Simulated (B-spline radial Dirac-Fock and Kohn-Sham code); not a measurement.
Model: Dirac-Fock orbitals of the configuration average with a finite nucleus. Program: a radial finite-basis atomic code.

**Question.** This computed X-ray form factor belongs to an atom or ion in its tabulated ground configuration. Which?

```tsv
sin θ/λ (Å⁻¹)	f₀
0.08	72.307
0.12	71.461
0.14	70.922
0.17	69.981
0.21	68.502
0.3	64.436
0.63	47.411
2.27	15.020
2.72	12.910
```

**Answer.** Ac¹⁶⁺, with 73 electrons in [Xe] 4f14 5d5. f₀ tends to the number of electrons as s goes to zero, which the first rows give only roughly, and the rate of fall reflects the nuclear charge, 89.

**Question.** This computed X-ray form factor belongs to an atom or ion in its tabulated ground configuration. Which?

```csv
sin θ/λ (Å⁻¹),f₀
0.1,25.891
0.35,24.712
0.45,23.919
0.5,23.465
0.8,20.171
0.9,18.948
1.1,16.488
3,5.419
4,4.113
```

**Answer.** Cs²⁹⁺, with 26 electrons in [Ar] 3d8. f₀ tends to the number of electrons as s goes to zero, which the first rows give only roughly, and the rate of fall reflects the nuclear charge, 55.

**Question.** This computed X-ray form factor belongs to an atom or ion in its tabulated ground configuration. Which?

```tsv
sin θ/λ (Å⁻¹)	f₀
0.07	16.992
0.13	16.971
0.16	16.956
0.81	15.925
0.99	15.436
1.22	14.719
1.83	12.549
2.74	9.485
3.36	7.936
```

**Answer.** Po⁶⁷⁺, with 17 electrons in [Ne] 3s2 3p5. f₀ tends to the number of electrons as s goes to zero, which the first rows give only roughly, and the rate of fall reflects the nuclear charge, 84.

**Question.** This computed X-ray form factor belongs to an atom or ion in its tabulated ground configuration. Which?

| sin θ/λ (Å⁻¹) | f₀ |
| --- | --- |
| 0.1 | 45.485 |
| 0.3 | 41.696 |
| 0.35 | 40.312 |
| 0.4 | 38.815 |
| 0.6 | 32.356 |
| 0.9 | 23.955 |
| 1.2 | 18.789 |
| 1.4 | 16.676 |
| 6 | 3.228 |

**Answer.** Dy²⁰⁺, with 46 electrons in [Kr] 4d10. f₀ tends to the number of electrons as s goes to zero, which the first rows give only roughly, and the rate of fall reflects the nuclear charge, 66.

**Question.** This computed X-ray form factor belongs to an atom or ion in its tabulated ground configuration. Which?

```
sin θ/λ (Å⁻¹)      f₀
         0.05  64.709
         0.15  62.478
          0.3  56.088
          0.4  50.886
         0.45  48.253
          0.7  36.501
          0.9  29.435
            1  26.623
          3.5   7.273
```

**Answer.** Os¹¹⁺, with 65 electrons in [Kr] 4d10 4f14 5s2 5p3. f₀ tends to the number of electrons as s goes to zero, which the first rows give only roughly, and the rate of fall reflects the nuclear charge, 76.
